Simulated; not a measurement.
Values are calculated unless marked as measured or tabulated.
The silver ion Ag4+, configuration [Kr] 4d5 4f2 (not the ground configuration).

Level of theory: scalar-relativistic Kohn-Sham, AM05, spin-polarised, spherical densities, point nucleus; open shells are filled with parallel spins first (spin-orbit coupling, left out, can overturn this in heavy ions) (a radial shooting solver on a logarithmic mesh with Libxc functionals).

Energy parts (hartree):
| part | energy |
|---|---|
| total | -5304.05397 |
| kinetic | 5509.73558 |
| electron-nucleus | -12716.86794 |
| Hartree | 2045.08377 |
| exchange-correlation | -142.00539 |

Orbitals (lengths in bohr, moments of r in powers of bohr; r(max) is where P^2 peaks):
orbital  occ.  eigenvalue (hartree)   r(max)
1s up       1             -932.5017  0.02017
1s down     1             -932.5013  0.02017
2s up       1             -139.6794   0.1141
2s down     1             -139.6355   0.1141
2p up       3             -125.6165  0.09118
2p down     3             -125.5825  0.09117
3s up       1             -27.75344   0.3328
3s down     1             -27.72318   0.3328
3p up       3             -23.13913   0.3258
3p down     3             -23.10564   0.3259
3d up       5             -15.86438   0.2731
3d down     5             -15.81894   0.2733
4s up       1              -6.05088   0.8160
4s down     1              -5.86079   0.8135
4p up       3              -4.67016   0.8646
4p down     3              -4.47365   0.8613
4d up       5              -2.63282   0.9760
4d down     0              -2.42998   0.9706
4f up       2              -0.87320    1.737
5s up       0              -1.80335    1.917
5s down     0              -1.65863    1.957
5p up       0              -1.44194    2.159
5d up       0              -0.94629    2.795
5f up       0              -0.49381    4.846

The highest occupied level is 4f up at -23.761 eV. The configuration is held as typed, so some empty levels lie below it. The density falls to 0.001 e/bohr^3 at r = 3.85 bohr. Spin moment in Bohr magnetons: 7. Summed over all electrons, <r^2> = 30.16 bohr^2, which gives a Langevin (diamagnetic) susceptibility term of -23.9 x 10^-6 cm^3/mol.

The calculation behind this needed 0.32 s on one thread (processor not recorded).
